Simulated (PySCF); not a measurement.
Isomers of C8H14OS, one GFN2-xTB conformer each. Single-point energies are computed at PBE0/pcSseg-1 (PySCF, gas phase, no added dispersion term), electronic only.

Task: Rank them by PBE0/pcSseg-1 energy, lowest first (kcal/mol).
A. `[CH3:1][CH:2]([CH3:3])[C@@H:4]1[CH2:5][CH2:6][CH:7]=[CH:8][S@@:9]1=[O:10]` with C1–C2–C4–C5 53°, C2–C4–C5–C6 160°, C4–C5–C6–C7 49°, C5–C6–C7–C8 -11°, C7–C8–S9–O10 84°
B. `[CH3:1][S@@:2](=[O:3])[C@H:4]1[C@@H:5]2[CH2:6][CH2:7][CH2:8][CH2:9][C@H:10]12` with C1–S2–C4–C5 78°, S2–C4–C5–C6 -142°, C4–C5–C6–C7 -54°, C5–C6–C7–C8 -50°, C6–C7–C8–C9 68°
C. `[CH3:1][S@@:2](=[O:3])[C@H:4]1[CH2:5][CH2:6][C:7]2([CH2:8][CH2:9]2)[CH2:10]1` with C1–S2–C4–C5 89°, S2–C4–C5–C6 75°, C4–C5–C6–C7 31°, C5–C6–C7–C8 133°, C6–C7–C8–C9 109°
D. `[CH2:1]=[CH:2][C@@H:3]([CH3:4])[O:5][C:6](=[S:7])[CH2:8][CH2:9][CH3:10]` with C1–C2–C3–C4 110°, C2–C3–O5–C6 151°, C3–O5–C6–S7 1°, O5–C6–C8–C9 104°, C6–C8–C9–C10 -66°

Result: D (0.0), A (22.8), B (24.5), C (28.2).

As drawn, the lowest has a C=S bond and a C=C bond outside aromatic rings, which the highest lacks; the highest has a three-membered ring, an S=O bond and a quaternary carbon, which the lowest lacks. Neighbours under 2.5 kcal/mol apart (CC(C)[C@@H]1CCC=C[S@@]1=O and C[S@@](=O)[C@H]1[C@@H]2CCCC[C@@H]21) can change places with a better method, another conformer or zero-point energy. GFN2-xTB itself gives, in the same order: 2.0, 3.0, 0.5, 0.0. GFN2-xTB puts C[S@@](=O)[C@H]1CCC2(CC2)C1 lowest instead; measured from each level's own lowest isomer, the values differ by up to 28.2 kcal/mol (C[S@@](=O)[C@H]1CCC2(CC2)C1: 0.0 against 28.2).

Task: Which frontier levels, dipoles and rotational constants go with these structures?

Result: 
```
                             SMILES  HOMO (eV, PBE0/pcSseg-1)  LUMO (eV)  dipole (D)       A, B, C (MHz)
              C=C[C@@H](C)OC(=S)CCC                     -6.43      -1.20        2.32  1466, 744.7, 586.6
          CC(C)[C@@H]1CCC=C[S@@]1=O                     -6.50      -0.57        3.91  1812, 951.7, 815.6
C[S@@](=O)[C@H]1[C@@H]2CCCC[C@@H]21                     -6.48       0.70        4.23  2399, 685.8, 593.0
        C[S@@](=O)[C@H]1CCC2(CC2)C1                     -6.47       0.89        3.68  2274, 798.9, 693.9
```

Cost: 4 timed runs behind this (PBE0/pcSseg-1 NMR shielding; inputs of 24 atoms) took 64 s to 2.4 min of wall time each, on one thread of Intel Xeon at 2.7 GHz (where recorded). Some hosts were shared, so the times are rough.
